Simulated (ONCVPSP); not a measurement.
Am (Z = 95): variants of one ONCV potential

Base potential:

- Element: Am (Z = 95)
- Generator: ONCVPSP 4.0.1
- Type: optimised norm-conserving Vanderbilt (ONCV)
- Functional: PBE
- Relativity: scalar-relativistic
- Frozen core: [Xe] 4f14 5d10
- Valence charge: 17
- Reference configuration: 5f7 6s2 6p6 7s1.5 (charge +0.5)
- Partial waves: 6s+7s: rc 2.20 bohr, ncon 4, nbas 9, qcut 4.1 1/bohr, 2 projectors; 6p: rc 1.95 bohr, ncon 4, nbas 7, qcut 4.7 1/bohr, 2 projectors, debl 1.1 Ha; d scattering state at 0.05 Ha: rc 1.75 bohr, ncon 4, nbas 8, qcut 6.5 1/bohr, 2 projectors, debl 2.4 Ha; 5f: rc 1.20 bohr, ncon 4, nbas 9, qcut 8.1 1/bohr, 1 projector
- Local potential: polynomial inside 1.10 bohr (lpopt 5, dvloc0 1 Ha)
- Core correction: none

Cutoffs, loose and tight: the cutoffs (Ha) at which the residual kinetic energy of the hardest occupied pseudo-wave falls to 1 and 0.1 mHa per electron. They do not see the model core or the augmentation charge, which bear on the density cutoff. Test errors are all-electron minus pseudo excitation energies from the reference, over the configurations 5f7 6s2 6p6 7s2; 5f7 6s2 6p6 7s1; 5f7 6s2 6p6 7s0; 5f7 6s2 6p6 7s1 7p1. A dash means not determined; rows that change the core or the reference have their own tests.

A true bound ghost makes a file unfit for plane-wave use even where its test errors are small: the radial tests pick states by their node count and pass the ghost by.

```csv
change,outcome,"cutoff, loose","cutoff, tight",bound ghosts,GHOST(+) flags above zero,largest test error (meV)
base,generated,232 Ha,279 Ha,"s, p, d",d,-8.6
p: rc 2.3,generated,232 Ha,279 Ha,"s, p, d",d,-8.8
d: qcut 8.4,generated,232 Ha,279 Ha,"s, p, d",none,-8.6
"local potential polynomial inside 0.85 bohr (lpopt 3, dvloc0 1 Ha)",generated,232 Ha,279 Ha,"s, p, d",f,-8.5
"all radii scaled by about 1.05 (s 2.30, p 2.04, d 1.84, f 1.26 bohr); local potential polynomial inside 1.16 bohr (lpopt 5, dvloc0 1 Ha)",generated,208 Ha,240 Ha,s,"p, d",-8.5
functional BLYP,generated,232 Ha,279 Ha,"s, p, d",d,-9.5
p: rc 1.96,generated,232 Ha,279 Ha,"s, p, d",d,-8.6
"reference 5f7 6s2 6p6 7s1.5 7p0.5; wave 6p: rc 1.95 bohr, ncon 4, nbas 7, qcut 4.7 1/bohr, 2 projectors, debl 1.1 Ha becomes 6p+7p: rc 1.95 bohr, ncon 4, nbas 7, qcut 4.7 1/bohr, 2 projectors",generated,232 Ha,279 Ha,"s, p, d",d,+12
```

Task: What comes out with this change to the base: f: ncon 5, nbas 10?

Result: outcome: generated; cutoff, loose: 276 Ha; cutoff, tight: 304 Ha; bound ghosts: s, p, d; GHOST(+) flags above zero: d; largest test error (meV): -8.7.

Task: What comes out with this change to the base: core [Rn], valence charge 9; reference 5f7 7s2; waves now 7s: rc 3.25 bohr, ncon 4, nbas 7, qcut 2.2 1/bohr, 2 projectors, debl 2.8 Ha; p scattering state at 0.3 Ha: rc 2.80 bohr, ncon 3, nbas 6, qcut 3.5 1/bohr, 2 projectors, debl 0.8 Ha; d scattering state at 0.38 Ha: rc 2.90 bohr, ncon 4, nbas 9, qcut 3.3 1/bohr, 2 projectors, debl 3.5 Ha; 5f: rc 1.05 bohr, ncon 4, nbas 8, qcut 9.2 1/bohr, 2 projectors, debl 1.7 Ha; local potential polynomial inside 0.70 bohr (lpopt 5, dvloc0 0 Ha)?

Result: outcome: failed: ERROR pspot: first pseudo wave function has node, program will stop. Cause: the optimised pseudo-wave of the first projector has a node, so the radial equation cannot be inverted for a potential.

Task: What comes out with this change to the base: local potential polynomial inside 1.10 bohr (lpopt 5, dvloc0 9 Ha)?

Result: outcome: generated; cutoff, loose: 232 Ha; cutoff, tight: 279 Ha; bound ghosts: s, d; GHOST(+) flags above zero: p; largest test error (meV): -8.9.

Timing: 11 timed runs behind this (1 unconverged or failed) lasted 0.49 to 5 s of wall time each (median 4.7 s), on one thread (processor not recorded).
